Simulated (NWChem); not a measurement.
|  | SMILES | formula | geometry optimised at |
|---|---|---|---|
| A | CBCl | CH4BCl | PBE0/def2-SVP |
| B | CBBr | CH4BBr | PBE0/def2-SVP |
| C | CBF | CH4BF | PBE0/def2-SVP |
| D | C[O][GeH3] | CH6GeO | PBE0/def2-SVP |

Task: Rank by vertical ionisation energy (ΔSCF), lowest first, as NWChem gives it at PBE/def2-SVP.

Result: D (9.63 eV), B (10.08 eV), A (10.47 eV), C (11.16 eV)
